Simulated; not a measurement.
Species: Cm14+. Configuration: [Hg] 5f1 6p1.

Calculated with a radial shooting solver on a logarithmic mesh with Libxc functionals: scalar-relativistic Kohn-Sham, LDA (Slater exchange, VWN5 correlation), spin-polarised, spherical densities, finite nucleus; open shells are filled with parallel spins first (spin-orbit coupling, left out, can overturn this in heavy ions); Fermi nuclear charge, rms radius 5.8153 fm.

Energy parts (eV):
| part | energy |
|---|---|
| total | -847112.33 |
| kinetic | 1013624.95 |
| electron-nucleus | -2139558.97 |
| Hartree | 292012.51 |
| exchange-correlation | -13190.82 |

Orbitals (lengths in bohr, moments of r in powers of bohr; <r^-3> diverges for s and p1/2; r(90%) holds 90 % of the orbital's charge):
| orbital | occ. | eigenvalue (eV) | <r> | r(90%) | <r^-3> |
|---|---|---|---|---|---|
| 1s up | 1 | -128862.9 | 0.01281 | 0.0238 | - |
| 1s down | 1 | -128862.8 | 0.01281 | 0.0238 | - |
| 2s up | 1 | -24707.68 | 0.05375 | 0.0841 | - |
| 2s down | 1 | -24707.62 | 0.05375 | 0.0841 | - |
| 2p up | 3 | -20275.96 | 0.05066 | 0.0830 | 57000 |
| 2p down | 3 | -20275.88 | 0.05066 | 0.0830 | 57000 |
| 3s up | 1 | -6517.065 | 0.1388 | 0.204 | - |
| 3s down | 1 | -6516.816 | 0.1388 | 0.204 | - |
| 3p up | 3 | -5298.834 | 0.1439 | 0.215 | 14060 |
| 3p down | 3 | -5298.573 | 0.1439 | 0.215 | 14060 |
| 3d up | 5 | -4305.803 | 0.1312 | 0.203 | 1501 |
| 3d down | 5 | -4305.583 | 0.1312 | 0.203 | 1501 |
| 4s up | 1 | -1889.339 | 0.2989 | 0.427 | - |
| 4s down | 1 | -1889.115 | 0.2989 | 0.427 | - |
| 4p up | 3 | -1491.356 | 0.3236 | 0.467 | 3792 |
| 4p down | 3 | -1491.135 | 0.3236 | 0.467 | 3792 |
| 4d up | 5 | -1113.835 | 0.3347 | 0.494 | 372.8 |
| 4d down | 5 | -1113.594 | 0.3347 | 0.494 | 372.8 |
| 4f up | 7 | -722.8519 | 0.3264 | 0.503 | 85.11 |
| 4f down | 7 | -722.5536 | 0.3263 | 0.502 | 85.12 |
| 5s up | 1 | -619.5174 | 0.6075 | 0.854 | - |
| 5s down | 1 | -618.6941 | 0.6072 | 0.854 | - |
| 5p up | 3 | -490.8300 | 0.6801 | 0.962 | 985.9 |
| 5p down | 3 | -489.8418 | 0.6795 | 0.961 | 988.1 |
| 5d up | 5 | -360.1478 | 0.7702 | 1.11 | 84.82 |
| 5d down | 5 | -358.9502 | 0.7689 | 1.10 | 85.17 |
| 5f up | 1 | -233.3501 | 0.9313 | 1.37 | 14.06 |
| 5f down | 0 | -231.8078 | 0.9283 | 1.37 | 14.18 |
| 6s up | 1 | -269.3783 | 1.169 | 1.62 | - |
| 6s down | 1 | -267.3647 | 1.168 | 1.62 | - |
| 6p up | 1 | -225.9205 | 1.315 | 1.82 | 290.2 |
| 6p down | 0 | -223.8434 | 1.316 | 1.83 | 290.1 |

The highest occupied level is 6p up at -225.92 eV. The configuration is held as typed, so some empty levels lie below it. Spin moment in Bohr magnetons: 2. The spin density at the nucleus is -35.98 e/bohr^3 (1s -3.45, 2s -0.07, 3s -3.63, 4s 3.03, 5s -17.59, 6s -14.27). The electron density at the nucleus is 9.609e+06 e/bohr^3 (large components only). Summed over all electrons, <r^2> = 20.89 bohr^2, which gives a Langevin (diamagnetic) susceptibility term of -16.5 x 10^-6 cm^3/mol.

Run time: the calculation behind this took 0.3 s (wall time) on one thread (processor not recorded).
